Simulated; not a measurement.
The lawrencium ion Lr62+, configuration [Kr] 4d5. Calculated with a radial shooting solver on a logarithmic mesh with Libxc functionals: scalar-relativistic Kohn-Sham, PBEsol, spin-polarised, spherical densities, finite nucleus; open shells are filled with parallel spins first (spin-orbit coupling, left out, can overturn this in heavy ions); Fermi nuclear charge, rms radius 5.95 fm (estimated from 0.836 A^(1/3) + 0.57 fm). Some entries of the table are withheld. Estimate them.

orbital  occ.  eigenvalue (eV)  <1/r> (bohr^-1)
1s up       1        -157332.7            152.9
1s down     1        -157332.4            152.9
2s up       1        -33702.32            36.15
2s down     1        -33693.76            36.16
2p up       3        -27454.35            28.00
2p down     3        -27446.56            28.00
3s up       1        -11378.82            13.28
3s down     1        -11373.77            13.28
3p up       3        -9670.748            11.05
3p down     3        -9665.200            11.06
3d up       5        -8477.712            10.09
3d down     5        -8469.878            10.09
4s up       1        -5279.309            6.303
4s down     1        -5258.309            6.304
4p up       3        -4661.039            5.476
4p down     3        -4640.383            5.472
4d up       5        -4187.380              (1)
4d down     0        -4166.576              (2)

Answer. 
(1) 4d up <1/r> (bohr^-1): 5.050
(2) 4d down <1/r> (bohr^-1): 5.048

The calculation behind this took 0.19 s (wall time) on one thread (processor not recorded).
